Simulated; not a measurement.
System: C4H5GeO (charge -1, singlet). It need not be the lowest isomer of its formula. Whether it binds its extra electron was not tested at this geometry. 
Coordinates optimised at B3LYP-D3(BJ)/def2-TZVP:
```
C
O 1 1.3684
C 1 1.3720 2 109.51
H 3 1.0853 1 122.88 2 -180.00
C 2 1.4226 1 103.68 3 0.00
C 5 1.3588 2 115.34 1 0.00
H 5 1.0821 6 133.81 3 -180.00
Ge 1 1.9107 2 117.84 5 -180.00
H 8 1.5486 1 109.22 2 180.00
H 8 1.5565 9 106.43 1 124.42
H 8 1.5565 9 106.43 10 111.16
```
Charge -1, spin multiplicity 1.

Total electronic energies in hartree. Correlated levels leave the core frozen unless marked. No spin-orbit coupling. Frozen are the shells of the preceding noble gas and the d and f shells that filled before the atom's block. No relativistic terms. CBS marks a two-point X^-3 extrapolation of the correlation energy; Hartree-Fock from the larger set. [CCSD(T)-MP2]/basis is that difference in the basis named.

The Hartree-Fock reference is unstable (checked in the largest basis), which strains HF and MP2. 

| level | program | energy (Eh) |
|---|---|---|
| HF/STO-3G | unnamed code | -2277.88382 |
| HF/cc-pVDZ | unnamed code | -2304.47674 |
| HF/aug-cc-pVTZ | unnamed code | -2304.62537 |
| HF/aug-cc-pVQZ | unnamed code | -2304.64210 |
| PBE-D3(BJ)/def2-TZVPD | unnamed code + dftd3 | -2307.09655 |
| PBE0/STO-3G | unnamed code | -2280.14035 |
| PBE0/6-31G* | unnamed code | -2306.75536 |
| HSE06-D3(BJ)/def2-TZVPD | unnamed code + dftd3 | -2307.14136 |
| CAM-B3LYP-D3(BJ)/def2-TZVPD | unnamed code + dftd3 | -2307.69286 |
| wB97M-V/def2-TZVPD | unnamed code | -2307.47591 |
| B2PLYP/def2-TZVPD | unnamed code | -2307.07484 |
| RPA@PBE/cc-pVQZ | unnamed code | -2306.28518 |
| MP2/aug-cc-pVTZ | unnamed code | -2305.64961 |
| SCS-MP2/6-31G* | unnamed code | -2304.94582 |
| SCS-MP2/cc-pVDZ | unnamed code | -2305.27229 |
| CCSD/6-31G | unnamed code | -2304.60637 |
| CCSD/6-31G* | unnamed code | -2305.00230 |
| CCSD/aug-cc-pVDZ | unnamed code | -2305.39588 |
| CCSD/aug-cc-pVTZ | unnamed code | -2305.66926 |
| CCSD(T)/aug-cc-pVQZ | unnamed code | -2305.79215 |
| RI-MP2/CBS(aug-cc-pVTZ,aug-cc-pVQZ)+[CCSD(T)-MP2]/aug-cc-pVDZ | unnamed code | -2305.8426 |
| RI-MP2/CBS(aug-cc-pVTZ,aug-cc-pVQZ)+[CCSD(T)-MP2]/aug-cc-pVTZ | unnamed code | -2305.8419 |
| CCSD(T)/CBS(aug-cc-pVTZ,aug-cc-pVQZ) | unnamed code | -2305.8281 |

Totals of different functionals don't rank their quality; only differences between species are comparable.
